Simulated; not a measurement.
Species: Re. Configuration: [Xe] 4f14 5d5 6s2 (the NIST ground configuration).

All-electron calculation, non-relativistic Kohn-Sham, PBE, spin-polarised, spherical densities, point nucleus; open shells are filled with parallel spins first (spin-orbit coupling, left out, can overturn this in heavy ions); relativity is left out, which matters for an element this heavy. Program: a radial shooting solver on a logarithmic mesh with Libxc functionals.

Energy parts (eV):
| part | energy |
|---|---|
| total | -429619.30 |
| kinetic | 429509.35 |
| electron-nucleus | -1023086.82 |
| Hartree | 172493.51 |
| exchange-correlation | -8535.33 |

Orbitals (lengths in bohr, moments of r in powers of bohr; <r^-3> diverges for s and p1/2; r(90%) holds 90 % of the orbital's charge):
\begin{tabular}{lrrrrr}
orbital & occ. & eigenvalue (eV) & <r^2> & r(90%) & <r^-3> \\ \hline
1s down & 1 & -65563.98 & 0.0005450 & 0.0359 & - \\
1s up & 1 & -65563.97 & 0.0005450 & 0.0359 & - \\
2s up & 1 & -10811.23 & 0.008521 & 0.131 & - \\
2s down & 1 & -10810.95 & 0.008521 & 0.131 & - \\
2p up & 3 & -10369.39 & 0.006298 & 0.116 & 14800 \\
2p down & 3 & -10369.18 & 0.006298 & 0.116 & 14800 \\
3s up & 1 & -2481.373 & 0.05329 & 0.315 & - \\
3s down & 1 & -2481.284 & 0.05329 & 0.315 & - \\
3p up & 3 & -2275.901 & 0.04924 & 0.307 & 3177 \\
3p down & 3 & -2275.807 & 0.04924 & 0.307 & 3177 \\
3d up & 5 & -1892.871 & 0.03822 & 0.280 & 561.3 \\
3d down & 5 & -1892.696 & 0.03822 & 0.280 & 561.2 \\
4s up & 1 & -502.9323 & 0.2609 & 0.689 & - \\
4s down & 1 & -502.7300 & 0.2609 & 0.689 & - \\
4p up & 3 & -416.5098 & 0.2701 & 0.707 & 727.5 \\
4p down & 3 & -416.2947 & 0.2700 & 0.707 & 727.3 \\
4d up & 5 & -258.7662 & 0.2920 & 0.751 & 111.6 \\
4d down & 5 & -258.5010 & 0.2916 & 0.751 & 111.7 \\
5s up & 1 & -70.5005 & 1.462 & 1.64 & - \\
5s down & 1 & -67.9149 & 1.441 & 1.63 & - \\
4f up & 7 & -51.8464 & 0.3952 & 0.925 & 21.91 \\
4f down & 7 & -51.3889 & 0.3890 & 0.916 & 22.04 \\
5p up & 3 & -45.1752 & 1.794 & 1.83 & 106.6 \\
5p down & 3 & -42.2659 & 1.771 & 1.82 & 109.9 \\
5d up & 5 & -7.9635 & 3.972 & 2.86 & 8.163 \\
6s up & 1 & -5.3662 & 12.69 & 4.95 & - \\
5d down & 0 & -4.9065 & 4.612 & 3.14 & 7.778 \\
6s down & 1 & -4.1090 & 15.30 & 5.49 & - \\
\end{tabular}

The highest occupied level is 6s down at -4.109 eV. The configuration is held as typed, so some empty levels lie below it. The density falls to 0.001 e/bohr^3 at r = 4.85 bohr. Summed over all electrons, <r^2> = 72.83 bohr^2, which gives a Langevin (diamagnetic) susceptibility term of -57.7 x 10^-6 cm^3/mol. Virial ratio -V/T = 2.00026.

The run behind this took 0.43 s on one thread of Arm Neoverse N1. The host was shared, so the time is rough.
